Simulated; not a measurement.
All-electron atom: the strontium ion Sr14+ in [Ne] 3s1 3p6 3d7 (not the ground configuration). Method: Dirac Kohn-Sham, B86b exchange with PBE correlation, spin-unpolarised, spherical densities, point nucleus; open shells are shared between the two j in proportion to 2j + 1; computed with a radial shooting solver on a logarithmic mesh with Libxc functionals.

Spin-orbit splittings of the eigenvalues, e(l+1/2) - e(l-1/2), with zeta = 2 splitting/(2l+1) and mean radii in bohr:

| shell | occ. | splitting (eV) | zeta (eV) | <r> j=l-1/2 | <r> j=l+1/2 |
|---|---|---|---|---|---|
| 2p | 6 | 68.75 | 45.83 | 0.1471 | 0.1512 |
| 3p | 6 | 12.00 | 8.003 | 0.4622 | 0.4706 |
| 3d | 7 | 2.295 | 0.9179 | 0.4404 | 0.4430 |
| 4p | 0 | 3.212 | 2.141 | 1.038 | 1.051 |
| 4d | 0 | 0.6065 | 0.2426 | 1.095 | 1.099 |
| 4f | 0 | 0.09150 | 0.02614 | 1.107 | 1.108 |

Cost: the run behind this took 0.09 s of wall time on one thread (processor not recorded).
